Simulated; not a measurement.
Reactions of BrH5OSi2 (`O[SiH2][SiH2]Br`).

Program: an electronic-structure code. Geometries: PBE0-D4/def2-TZVP. ΔE: electronic, gas phase. CBS: MP2 limit from def2 TZ/QZ plus the TZ coupled-cluster correction, frozen cores. This one scheme is used for every species. For Br, Ga outer-core shells are correlated without core-valence functions, which leaves a few kJ/mol of doubt a bond. Scalar relativity is left out up to krypton. One conformer a species, not always the lowest.

Order these by ΔE at CCSD(T)/CBS, lowest first. (Best estimate.)
A. `O[SiH2][SiH2]Br` + `O=CO` → `O=CO[SiH2][SiH2]O` + HBr
B. `O[SiH2][SiH2]Br` + `OCF` → `O[SiH2]OCF` + `[SiH3]Br`
C. `O[SiH2][SiH2]Br` + `[SiH3]S` → `O[SiH2]S[SiH3]` + `[SiH3]Br`
D. `O[SiH2][SiH2]Br` + `PS` → `O[SiH2]PS` + `[SiH3]Br`
E. `O[SiH2][SiH2]Br` + `[NH2][Ga]([Cl])[Br]` → `O[SiH2][SiH2]Cl` + `[NH2][Ga]([Br])[Br]`
F. `O[SiH2][SiH2]Br` + `C#CO` → `C#CO[SiH2]Br` + silanol
G. `O[SiH2][SiH2]Br` + H–F → `O[SiH2][SiH2]F` + HBr
H. `O[SiH2][SiH2]Br` + `NBC[SiH2]Cl` → `O[SiH2][SiH2][SiH2]Cl` + `NBCBr`

B (-25.9 kcal/mol), F (-22.8 kcal/mol), C (-19.2 kcal/mol), D (-6.7 kcal/mol), G (-4.7 kcal/mol), E (-2.0 kcal/mol), A (+1.3 kcal/mol), H (+36.7 kcal/mol).

Largest T1 diagnostic: 0.016, for `O=CO`.

Wall times of runs on species here: PBE0-D4/def2-TZVP vibrational analysis (16 runs), 1.2 s to 2.3 min each. They ran on 2 to 4 threads of various AMD EPYC, Arm Neoverse and Intel Xeon processors (where recorded). Some shared hosts; development build.
